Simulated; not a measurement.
An input meant for Mg₇S₆Cl₂⁻ (charge -1, doublet).

```yaml
crystal:
  periodic: [false, false, false]
  atoms:
    - {symbol: Cl, position_ang: [-0.550876, -4.434259, -0.864649]}
    - {symbol: Cl, position_ang: [3.815311, 1.651249, -1.839461]}
    - {symbol: Mg, position_ang: [-2.375223, -3.061842, -0.211094]}
    - {symbol: Mg, position_ang: [-3.063823, -0.242107, 0.578560]}
    - {symbol: Mg, position_ang: [0.869988, -2.791237, 0.253027]}
    - {symbol: Mg, position_ang: [-0.265665, 0.474411, 1.781459]}
    - {symbol: Mg, position_ang: [-0.699595, 3.053068, 0.062036]}
    - {symbol: Mg, position_ang: [2.924460, 0.071603, -0.202737]}
    - {symbol: Mg, position_ang: [2.034626, 3.080354, -1.189923]}
    - {symbol: S, position_ang: [-4.263727, -1.810798, -0.638385]}
    - {symbol: S, position_ang: [-1.001342, -1.777052, 1.485093]}
    - {symbol: S, position_ang: [-2.242326, 1.843792, 1.464904]}
    - {symbol: S, position_ang: [3.086553, -2.214829, 0.015079]}
    - {symbol: S, position_ang: [1.546688, 1.769817, 0.922596]}
    - {symbol: S, position_ang: [0.184941, 4.387797, -1.616525]}
basis:
  gaussian: {orbitals: def2-mTZVP}
total_charge: -1
magnetization: {spin_polarized: true, initial_magnetization: 1}
hamiltonian: {xc: {name: wB97X-D}, dispersion: d3bjatm}
output: {forces: true}
```

```sh
$ dft run in.yaml --threads 4 --pin off --events-out ev --progress --plain --max-ram 6963MiB
```

Output, abridged:

```
Error: YAML parse error: error: line 23 column 19: hamiltonian.xc: no functional is named "wB97X-D"; the names, which are not case-sensitive, are SVWN5, SPW92, PBE, PBE0, PBEsol, revPBE, revPBE0, RPBE, rPW86-PBE, HSE06, wPBEh, LC-wPBE, HISS, HF, BLYP, B3LYP, B3LYP5, BHLYP, CAM-B3LYP, r2SCAN, r2SCANh, r2SCAN0, r2SCAN50, B97, wB97, wB97X, wB97X-V, B97M-V, wB97M-V, B2PLYP, B2GP-PLYP, PBE0-DH, PBE-QIDH
21 | total_charge: -1
22 | magnetization: {spin_polarized: true, initial_magnetization: 1}
23 | hamiltonian: {xc: {name: wB97X-D}, dispersion: d3bjatm}
24 | output: {forces: true}
```

Problem. What is wrong with this run?

Solution. The method's name isn't one that the program takes here. The input was rejected before any iteration.

Timing: the run behind this (15 atoms in its input) lasted 0.05 s of wall time on 4 threads of Arm Neoverse N1. The host was shared with other jobs. The program was a development build.
